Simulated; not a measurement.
Sc II, configuration [Ar] 3d1 4s0.5 4p0.5 (fractional occupations, a model configuration). Calculated with a radial shooting solver on a logarithmic mesh with Libxc functionals: non-relativistic Kohn-Sham, B86b exchange with PBE correlation, spin-unpolarised, spherical densities, point nucleus.

Local quantities along the radius. ELF = 1/(1 + alpha^2) is the electron localisation function; alpha = (tau - tau_W)/tau_unif compares the Pauli kinetic energy density with that of the uniform gas; s = |grad rho|/(2 (3 pi^2)^(1/3) rho^(4/3)) is the reduced gradient; -r V(r) is the screened charge that the Kohn-Sham potential presents (atomic units).

r (bohr)    ELF    alpha       s  -r V(r)
0.002398  1.000  0.01265  0.3828    20.88
0.002769  1.000  0.01292  0.3848    20.85
0.003224  1.000  0.01325  0.3872    20.82
0.003723  1.000  0.01363  0.3899    20.78
0.0043    1.000  0.01409  0.3930    20.75
0.005006  1.000  0.01466  0.3968    20.70
0.005781  1.000  0.01532  0.4011    20.64
0.006676  1.000  0.01612  0.4060    20.58
0.007772  1.000  0.01715  0.4121    20.51
0.008976  1.000  0.01837  0.4189    20.42
0.01037   1.000  0.01989  0.4269    20.33
0.01197   1.000  0.02180  0.4362    20.22
0.01394   0.999  0.02439  0.4479    20.08
0.0161    0.999  0.02761  0.4610    19.94
0.01859   0.999  0.03186  0.4764    19.77
0.02164   0.999  0.03798  0.4958    19.57
0.02499   0.998  0.04607  0.5177    19.35
0.02886   0.997  0.05756  0.5436    19.10
0.0336    0.994  0.07552  0.5761    18.81
0.0388    0.990   0.1016  0.6125    18.49
0.04481   0.980   0.1424  0.6545    18.14
0.05217   0.957   0.2130  0.7042    17.73
0.06025   0.904   0.3251  0.7528    17.31
0.06958   0.793   0.5106  0.7942    16.84
0.08101   0.597   0.8223  0.8108    16.29
0.09355   0.401    1.221  0.7731    15.73
0.108     0.284    1.586  0.6635    15.12
0.1258    0.265    1.667  0.4957    14.43
0.1453    0.340    1.393  0.3591    13.77
0.1678    0.495    1.010  0.2967    13.09
0.1953    0.672   0.6980  0.3090    12.33
0.2255    0.784   0.5241  0.3693    11.57
0.2605    0.838   0.4390  0.4604    10.80
0.3008    0.848   0.4237  0.5783    10.02
0.3502    0.797   0.5041  0.7330    9.201
0.4045    0.622   0.7804  0.8937    8.429
0.4671    0.304    1.513  0.9847    7.667
0.5438    0.125    2.642  0.7989    6.851
0.628     0.148    2.401  0.4068    6.128
0.7253    0.384    1.267  0.2214    5.559
0.8443    0.712   0.6359  0.2748    4.920
0.9751    0.833   0.4475  0.4085    4.327
1.126     0.852   0.4172  0.5700    3.767
1.311     0.810   0.4838  0.7717    3.243
1.514     0.691   0.6687   1.005    2.822
1.749     0.450    1.105   1.277    2.477
2.036     0.178    2.151   1.529    2.193
2.351     0.069    3.659   1.558    1.990
2.715     0.054    4.171   1.335    1.833
3.161     0.095    3.083   1.167    1.755
3.65      0.176    2.160   1.286    1.706
4.216     0.223    1.866   1.645    1.629
4.908     0.186    2.091   2.269    1.526
5.668     0.111    2.835   3.193    1.445
6.546     0.048    4.462   4.704    1.383
7.559     0.015    8.056   7.361    1.321
8.8       0.003    17.59   12.77    1.248
10.16     0.001    43.59   23.45    1.180
11.74     0.000    130.6   47.43    1.121

On this mesh the ELF has minima near r = 0.13, 0.54, 2.7 bohr, which separate the shells, and maxima near 0.30 (0.85), 1.1 (0.85), 4.2 (0.22).

Self-consistent cycle (total energy in hartree, residual of the potential): 1: -760.060366, 2e+00; 2: -760.220787, 1e+00; 3: -760.290766, 2e-01; 4: -760.292193, 4e-02; 5: -760.292400, 1e-02; 6: -760.292422, 1e-03; 7: -760.292423, 3e-04; 8: -760.292423, 3e-05; 9: -760.292423, 1e-05; 10: -760.292423, 7e-06; 11: -760.292423, 3e-06; 12: -760.292423, 8e-09; 13: -760.292423, 3e-09.

Run time: the calculation behind this took 0.11 s of wall time on one thread (processor not recorded).
